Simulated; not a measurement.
`C=C[Si](N)(O)Cl`, relaxed with RKS PBE0-D4/def2-TZVP from a PBE-D4/def2-SVP geometry. The force threshold is 0.005 eV/Å; the program also tests the step.

Total charge 0; spin multiplicity 1.

Start:

```xyz
12

C    -1.562   -0.081   -1.180
C    -0.871   -0.882   -0.343
Si    0.627   -0.306    0.609
N     0.607    1.426    0.648
O     2.099   -0.819   -0.005
Cl    0.563   -1.243    2.476
H    -2.444   -0.438   -1.742
H    -1.275    0.973   -1.339
H    -1.195   -1.932   -0.221
H     1.425    1.901    1.039
H    -0.250    1.891    0.961
H     2.275   -0.489   -0.904
```

```
step  energy (eV)  largest force (eV/Å)  largest move (Å)
   1  -26101.8176                 0.808             0.000
   2  -26101.8907                 0.488             0.039
   3  -26101.8988                 0.251             0.048
   4  -26101.9010                 0.273             0.046
   5  -26101.9023                 0.194             0.049
   6  -26101.9032                 0.118             0.033
   7  -26101.9051                 0.039             0.025
   8  -26101.9052                 0.013             0.012
   9  -26101.9053                 0.012             0.009
  10  -26101.9053                 0.004             0.006
```

End:

```xyz
12

C    -1.543   -0.085   -1.170
C    -0.856   -0.874   -0.348
Si    0.616   -0.294    0.607
N     0.595    1.409    0.673
O     2.056   -0.784   -0.001
Cl    0.553   -1.217    2.448
H    -2.402   -0.442   -1.731
H    -1.271    0.956   -1.318
H    -1.168   -1.911   -0.239
H     1.421    1.886    0.999
H    -0.238    1.882    0.987
H     2.236   -0.525   -0.907
```

Run time 20 s (2 threads of an AMD EPYC 7R13 on a shared host and a share of an NVIDIA H100 80 GB); peak host memory 0.91 GiB.
